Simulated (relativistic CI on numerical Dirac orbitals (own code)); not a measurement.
# Fl XLIX: q coefficients and field-shift factors

These numbers are calculated, not measured: Dirac-Coulomb-Breit CI, KLI orbitals optimised for each configuration, derivatives by finite differences, unscaled Slater integrals, QED left out (own radial code, finite nucleus).

CI space (outside the closed core [Kr] 4d10 4f14): 5s2 5p4, 5s2 5p3 5d, 5s 5p5, 5s2 5p2 5d2, 5p6, 5s2 5p3 5f, 5s 5p4 5d, 5s2 5p2 5f2. Levels of other configurations are missing.

With x = (α/α₀)² − 1 an excitation energy changes as ω = ω₀ + qx; K = 2q/ω₀ is the relative enhancement. Terms are leading LS components, so labels can repeat. The field-shift factor is F = δν/δ⟨r²⟩ for the transition from the lowest level.

Lowest level 5s2 5p4 3P_2.

| Level | ω₀ (cm⁻¹) | q (cm⁻¹) | K | F (GHz/fm²) |
| --- | --- | --- | --- | --- |
| 5s2 5p4 1S_0 | 67454 | 1676 | 0.0497 | 20.7 |
| 5s2 5p3 5d 3D°_2 | 1426715 | 87070 | 0.122 | 422 |
| 5s2 5p3 5d 3P°_0 | 1447405 | 86990 | 0.12 | 431 |
| 5s2 5p3 5d 3D°_1 | 1457931 | 94500 | 0.13 | 367 |
| 5s2 5p3 5d 3F°_3 | 1458482 | 89570 | 0.123 | 438 |
| 5s2 5p3 5d 3F°_4 | 1827318 | 488200 | 0.534 | 607 |
| 5s2 5p3 5d 3D°_2 | 1869877 | 506800 | 0.542 | 461 |
| 5s2 5p3 5d 3D°_3 | 1952599 | 499600 | 0.512 | 576 |
| 5s2 5p3 5d 3D°_1 | 1978710 | 501900 | 0.507 | 557 |
| 5s2 5p4 3P_1 | 2406825 | 4.393e+06 | 3.65 | -10100 |
| 5s2 5p4 1D_2 | 2435953 | 4.376e+06 | 3.59 | -10100 |
| 5s2 5p2 5d2 3F_2 | 2859737 | 201100 | 0.141 | 694 |
| 5s2 5p2 5d2 3P_0 | 2925384 | 205600 | 0.141 | 694 |

At this charge energies of transitions that change n are usually good to better than 1 %, and those within a shell (Δn = 0) to a few per cent.
